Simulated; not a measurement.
Reaction (substitution at a C–O bond): `C#C[O][SnH2][NH2]` + NH₃ → `C#CN` + `[NH2][SnH2][OH]`

Program: an electronic-structure code. Geometries: PBE0-D4/def2-TZVP. ΔE: electronic, gas phase. CBS: MP2 limit from def2 TZ/QZ plus the TZ coupled-cluster correction, frozen cores. This one scheme is used for every species. Elements past krypton have def2 core potentials. For Sn outer-core shells are correlated without core-valence functions, which leaves a few kJ/mol of doubt a bond. One conformer a species, not always the lowest.

```json
{"species": "`C#C[O][SnH2][NH2]`", "CCSD(T)/CBS(def2) energy (Eh)": "-422.94254"}
{"species": "NH₃", "CCSD(T)/CBS(def2) energy (Eh)": "-56.50880"}
{"species": "`C#CN`", "CCSD(T)/CBS(def2) energy (Eh)": "-132.52893"}
{"species": "`[NH2][SnH2][OH]`", "CCSD(T)/CBS(def2) energy (Eh)": "-346.92092"}
```

**Question.** Work out ΔE.

**Answer.** ΔE = (-132.52893) + (-346.92092) − (-422.94254) − (-56.50880) = 0.00149 Eh = +0.04 eV.

Largest T1 diagnostic among the species: 0.014.

The D4 term adds +0.05 eV with B3LYP and +0.03 eV with PBE0; it sums over pairs of atoms, weighted by their polarisabilities, and B3LYP, whose exchange is more repulsive, gets the larger term. In def2-TZVPP, CCSD(T) changes the Hartree–Fock value by +0.06 eV (the triples alone add +0.03 eV) and MP2 changes it by +0.05 eV.

B3LYP here is the variant with VWN-RPA as its local correlation; programs differ in this.

Wall-clock times of runs on species here (4 to 10 atoms): PBE0-D4/def2-TZVPP single point (4 runs), 0.46 to 3.4 s each; CCSD(T)/def2-TZVPP single point (4 runs), 1.6 s to 4.7 min each. They ran on 2 to 4 threads of AMD EPYC 7R13 or Arm Neoverse V1 (where recorded). Some hosts were shared, so the times are rough. The program was a development build.
